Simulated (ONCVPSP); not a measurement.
## Cm (Z = 96), ONCV: configuration errors across variants

* Element: curium
* Generator: ONCVPSP 4.0.1
* Type: optimised norm-conserving Vanderbilt (ONCV)
* Functional: PBE
* Relativity: scalar-relativistic
* Frozen core: [Xe] 4f14 5d10
* Valence charge: 18
* Reference configuration: 5f7 6s2 6p6 6d1 7s1.5 7p0.5
* Partial waves: 6s+7s: rc 2.55 bohr, ncon 4, nbas 8, qcut 3.7 1/bohr, 3 projectors, debl 0.8 Ha; 6p+7p: rc 2.40 bohr, ncon 4, nbas 9, qcut 5.1 1/bohr, 3 projectors, debl 0.4 Ha; 6d: rc 4.00 bohr, ncon 4, nbas 8, qcut 4.4 1/bohr, 2 projectors, debl 2.2 Ha; 5f: rc 1.10 bohr, ncon 4, nbas 9, qcut 9 1/bohr, 1 projector
* Local potential: polynomial inside 1.05 bohr (lpopt 4, dvloc0 3 Ha)
* Core correction: Teter function, fcfact 2, rcfact 1.75

All-electron excitation energies from the reference (eV): (1) 5f7 6s2 6p6 6d1 7s2 7p0 -1.740; (2) 5f7 6s2 6p6 6d1 7s1 7p0 5.402; (3) 5f7 6s2 6p6 6d1 7s0 7p0 18.234; (4) 5f8 6s2 6p6 6d1 7s0 7p0 3.843.

A true bound ghost makes a file unfit for plane-wave use even where its test errors are small: the radial tests pick states by their node count and pass the ghost by.

Errors AE − PS in meV (a dash: test not solved or not reliable):

| change | (1) | (2) | (3) | (4) | bound ghosts | GHOST(+) flags above zero |
| --- | --- | --- | --- | --- | --- | --- |
| base | +0.3 | -4.1 | -24 | -30 | none | s, p |
| local potential polynomial inside 1.05 bohr (lpopt 4, dvloc0 -2.5 Ha) | +0.1 | -4.3 | -27 | -31 | s | p |
| local potential polynomial inside 1.05 bohr (lpopt 4, dvloc0 0.5 Ha) | +0.3 | -4.1 | -24 | -30 | s | p |
| local potential polynomial inside 1.05 bohr (lpopt 4, dvloc0 4 Ha) | +0.3 | -4.1 | -24 | -30 | none | s, p |
| local potential polynomial inside 1.05 bohr (lpopt 4, dvloc0 6.5 Ha) | +0.3 | -4.1 | -25 | -30 | none | s, p, d |

Question: Give the same row for: local potential polynomial inside 1.05 bohr (lpopt 4, dvloc0 9 Ha).

Answer: +0.3, -4.1, -25, -30; bound ghosts: none; GHOST(+) flags above zero: s, p, d.

Run times: 6 timed runs behind this took 9.7 to 10 s of wall time each (median 9.8 s), on one thread (processor not recorded).
